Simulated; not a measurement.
Results of a calculation; reference values are marked as such.
Charge is removed step by step from the 2p (averaged over the sub-levels emptied) level of neutral moscovium, starting from [Rn] 5f14 6d10 7s2 7p3. Level of theory: Dirac Kohn-Sham, PBE, spin-unpolarised, spherical densities, finite nucleus; open shells are shared between the two j in proportion to 2j + 1; Fermi nuclear charge, rms radius 6.1 fm (estimated from 0.836 A^(1/3) + 0.57 fm) (a radial shooting solver on a logarithmic mesh with Libxc functionals).

| removed (e) | E - E(0) (eV) | eigenvalue (eV) | E minus straight line (eV) |
|---|---|---|---|
| 0 | 0.000 | -33025 | 0.000 |
| 0.125 | 4131.7 | -33083 | -25.575 |
| 0.25 | 8270.7 | -33141 | -43.863 |
| 0.375 | 12417.0 | -33200 | -54.853 |
| 0.5 | 16570.7 | -33258 | -58.534 |
| 0.625 | 20732 | -33317 | -54.899 |
| 0.75 | 24900 | -33375 | -43.938 |
| 0.875 | 29075 | -33434 | -25.641 |
| 1 | 33258 | -33493 | 0.000 |

Removing the whole electron costs 33258 eV by Delta-SCF, against 33025 eV from minus the eigenvalue at the starting occupation. Slater's transition state (half an electron removed) gives 33258 eV. Integrating minus the eigenvalue over the occupation (Janak's theorem) gives 33258 eV. The mean slope of the eigenvalue, de/dn, is 468 eV per electron.

Run times: 9 timed runs behind this took 0.2 to 0.22 s of wall time each (median 0.21 s), on one thread (processor not recorded).
